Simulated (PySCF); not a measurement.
Constitutional and geometric isomers with formula H6O2Si3. Gas-phase values, no solvent. One relaxed conformer stands for each flexible species; it need not be the lowest. Strings in code marks are SMILES.

A: `[SiH]([SiH](O)O)=[SiH2]`
B: `O=[Si](O)[SiH2][SiH3]` (Si–Si–O–H torsion -178°, O–Si–Si–Si torsion -108°)
C: `O[Si@@H]1O[SiH2][SiH2]1` (H–O–Si–Si torsion 179°)
D: `O=[SiH]O[SiH2][SiH3]` (O–Si–O–Si torsion 0°, Si–O–Si–Si torsion 0°)
E: `[SiH3][Si@H](O)[SiH]=O` (O–Si–Si–Si torsion 119°, Si–Si–O–H torsion -2°)
F: `O[Si@@]1([SiH3])O[SiH2]1` (H–O–Si–Si torsion 178°)

Problem. Order them by HOMO (lowest first) at the level PBE-D3(BJ)/def2-TZVP // B3LYP-D3(BJ)/def2-TZVP (PySCF).

Solution. D (-6.90 eV), B (-6.49 eV), E (-6.38 eV), C (-6.28 eV), F (-5.55 eV), A (-5.25 eV)
